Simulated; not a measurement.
**F2HInS: structure from calculated spectroscopic constants**

These gas-phase data were calculated for one isomer of F2HInS at PBE0-D4/def2-SVP (harmonic, unscaled wavenumbers; equilibrium rotational constants with average atomic masses):

| Property | Result |
| --- | --- |
| rotational constants | 4.9, 2.296, 1.563 GHz |
| all wavenumbers above 1500 cm⁻¹ | 2706 |

Candidates:

(1) `F[S][InH][F]`, a singlet
(2) `[F][In]([F])[SH]`, a singlet

Question: Assign the data to one candidate and say why.

Answer: Candidate (2). The band at 2706 cm⁻¹ lies where the S–H stretch is expected; (1) has no mode between 2500 and 2800 cm⁻¹.

The same quantities for all candidates:

```tsv
	rotational constants (GHz)	wavenumbers above 1500 cm⁻¹	E above the lowest, PBE0-D4/def2-SVP (kcal/mol)
(1)	8.023, 1.634, 1.358	1873	50.1
(2)	4.9, 2.296, 1.563	2706	0.0
```

Harmonic stretches to hydrogen usually lie a few per cent above observed fundamentals. Each candidate is one conformer. Atoms past krypton carry core potentials. Programs: an electronic-structure code.

Cost: 4 timed runs behind this (inputs of 5 atoms) needed 9.6 to 47 s of wall time each, on 2 threads of Intel Xeon Platinum 8488C (Sapphire Rapids). The hosts were shared with other jobs. The program was a development build.
